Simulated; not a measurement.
Reactions of CH5ClO2Si2 (`O=C[SiH2][SiH](O)Cl`).

Computed with an electronic-structure code on PBE0-D4/def2-TZVP structures; ΔE is electronic, products minus reactants. CCSD(T)/CBS adds triple-zeta CCSD(T) − MP2 to the extrapolated MP2 energy (def2 sets, frozen cores). This one scheme is used for every species. Functionals use def2-TZVPP. B3LYP here is the variant with VWN-RPA as its local correlation; programs differ in this. For Ge outer-core shells are correlated without core-valence functions, which leaves a few kJ/mol of doubt a bond. Scalar relativity is left out up to krypton. Each species was taken in one conformer, which may not be the lowest.

```
                                                                                         reaction  r2SCAN-D4 (kcal/mol)  ωB97M-V (kcal/mol)  B3LYP-D4 (kcal/mol)  PBE0-D4 (kcal/mol)  CCSD(T)/CBS(def2) (kcal/mol)
              `O=C[SiH2][SiH](O)Cl` + `C[S][GeH2][Cl]` → `O[SiH](Cl)[S][GeH2][Cl]` + `C[SiH2]C=O`                 -31.3               -33.2                -30.4               -29.9                         -32.0
                                    `O=C[SiH2][SiH](O)Cl` + CH₃NH₂ → `CNC=O` + `O[SiH]([SiH3])Cl`                 -22.7               -20.5                -21.0               -22.0                         -19.0
                                          `O=C[SiH2][SiH](O)Cl` + H₂ → `O[SiH]([SiH3])Cl` + `C=O`                  -7.5                -9.3                 -8.5                -8.8                          -9.3
                    `O=C[SiH2][SiH](O)Cl` + `C=CN[SiH3]` → `C=CN([SiH3])C=O` + `O[SiH]([SiH3])Cl`                 -16.6               -15.3                -15.3               -16.3                         -15.2
                `O=C[SiH2][SiH](O)Cl` + `CO[SiH](N)Cl` → `CO[Si@H](Cl)[Si@H](O)Cl` + `N[SiH2]C=O`                   6.1                 5.3                  5.0                 5.7                           5.5
                                `O=C[SiH2][SiH](O)Cl` + `C=CNC` → `CN[SiH2]C=O` + `C=C[SiH](O)Cl`                 -19.5               -24.1                -20.8               -17.9                         -24.2
                                                     `O=C[SiH2][SiH](O)Cl` → `Cl[SiH]1CO[SiH2]O1`                 -67.3               -70.0                -65.0               -65.7                         -69.4
                                        `O=C[SiH2][SiH](O)Cl` + H–F → `O[SiH](Cl)[SiH2]F` + `C=O`                 -31.7               -32.5                -32.3               -29.6                         -31.7
  `O=C[SiH2][SiH](O)Cl` + `[CH3][Al]([NH2])[OH]` → `O[SiH2][SiH](O)Cl` + `[CH3][Al]([NH2])[CH]=O`                  14.4                12.6                 13.3                13.6                          13.4
`O=C[SiH2][SiH](O)Cl` + `[SiH3][SiH2][O][GeH3]` → `O[SiH](Cl)[O][GeH3]` + `O=C[SiH2][SiH2][SiH3]`                 -14.9               -15.3                -13.7               -14.5                         -14.9
```

Largest T1 diagnostic: 0.016, for `O=C[SiH2][SiH2][SiH3]`.

Wall times of runs on species here (2 to 13 atoms): PBE0-D4/def2-TZVPP single point (26 runs), 0.05 to 7 s each on 2 to 4 threads, plus one NVIDIA H100 GPU for 2 of the runs; B3LYP-D4/def2-TZVPP single point (26 runs), 0.1 to 8.5 s each on 2 to 4 threads, plus one NVIDIA H100 GPU for 2 of the runs; B97M-V/def2-TZVPP single point (17 runs), 0.15 to 18 s each on 2 to 4 threads; wB97M-V/def2-TZVPP single point (26 runs), 0.15 to 20 s each on 2 to 4 threads, plus one NVIDIA H100 GPU for 2 of the runs; CCSD(T)/def2-TZVPP single point (26 runs), 0.1 s to 6.2 min each on 2 to 4 threads, plus one NVIDIA H100 GPU for 3 of the runs; PBE0-D4/def2-TZVP vibrational analysis (17 runs), 0.15 s to 3.5 min each on 2 to 4 threads, plus one NVIDIA H100 GPU for one of the runs. They ran on various AMD EPYC, Arm Neoverse and Intel Xeon processors (where recorded). Some hosts and some GPUs were shared with other jobs. The program was a development build.
